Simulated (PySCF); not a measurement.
Species: 2,2-dimethylpropanoyl fluoride, `CC(C)(C)C(=O)F`. The columns A, B, C and D hold Mulliken, IAO, Hirshfeld and ESP-fitted charges (e) of one PBE0/pcSseg-1 density (PySCF), in a shuffled order. Coordinates in Å (GFN2-xTB); the density's dipole moment is (2.36, -0.90, -1.85) D.

```csv
atom,x,y,z,A,B,C,D
C1,0.134,1.302,-0.805,-0.131,-0.416,-0.588,-0.119
C2,-0.057,0.040,0.035,-0.708,-0.004,+0.466,+0.019
C3,-0.438,-1.152,-0.855,-0.156,-0.416,-0.553,-0.116
C4,1.216,-0.282,0.829,-0.156,-0.416,-0.568,-0.116
C5,-1.177,0.273,1.012,+0.665,+0.608,+0.639,+0.246
O6,-1.858,1.221,1.178,-0.334,-0.382,-0.462,-0.218
F7,-1.386,-0.828,1.800,-0.286,-0.301,-0.271,-0.090
H8,0.389,2.147,-0.171,+0.123,+0.150,+0.145,+0.043
H9,0.933,1.151,-1.525,+0.115,+0.141,+0.161,+0.045
H10,-0.780,1.545,-1.341,+0.123,+0.150,+0.145,+0.043
H11,0.368,-1.351,-1.557,+0.120,+0.146,+0.154,+0.048
H12,-1.343,-0.936,-1.418,+0.122,+0.145,+0.140,+0.045
H13,-0.606,-2.043,-0.255,+0.130,+0.152,+0.143,+0.040
H14,1.477,0.547,1.484,+0.121,+0.145,+0.144,+0.045
H15,1.079,-1.174,1.435,+0.130,+0.152,+0.146,+0.040
H16,2.042,-0.452,0.142,+0.120,+0.146,+0.158,+0.048
```

Q: Which column most likely holds the ESP-fitted charges?

A: C. Σ q r misses the density's dipole by 0.04 D (C), 0.74 D (B), 0.95 D (A), 1.24 D (D). Charges fitted to the outside potential are the only set here that is tied to the molecule's multipoles.

Q: And the Hirshfeld charges?

A: D. The mean sizes are 0.083 e (D), 0.221 e (A), 0.242 e (B), 0.305 e (C), and Hirshfeld charges are commonly the smallest of these schemes.

As computed, A = Mulliken, B = IAO, C = ESP-fitted, D = Hirshfeld. Hydrogens on carbon: Mulliken +0.11 to +0.13, IAO +0.14 to +0.15, ESP-fitted +0.14 to +0.16, Hirshfeld +0.04 to +0.05 e.

The Hirshfeld scheme weights the molecular density at each point by an atom's share of the summed free-atom densities. The IAO scheme counts the electrons in orthogonalised intrinsic atomic orbitals, a minimal basis polarised so that it spans the occupied orbitals exactly.

Geometry: GFN2-xTB; no solvent, vibrations or thermal averaging.

The run behind these numbers computed NMR shieldings as well. Rough CPU time on one thread of a shared machine: about 60 s.

Shape of the structure used: `[CH3:1][C:2]([CH3:3])([CH3:4])[C:5](=[O:6])[F:7]`: C1–C2–C5–O6 0°.

Timing: the PBE0/pcSseg-1 NMR shielding run behind this (16 atoms in its input) took 60 s of wall time on one thread (processor not recorded).
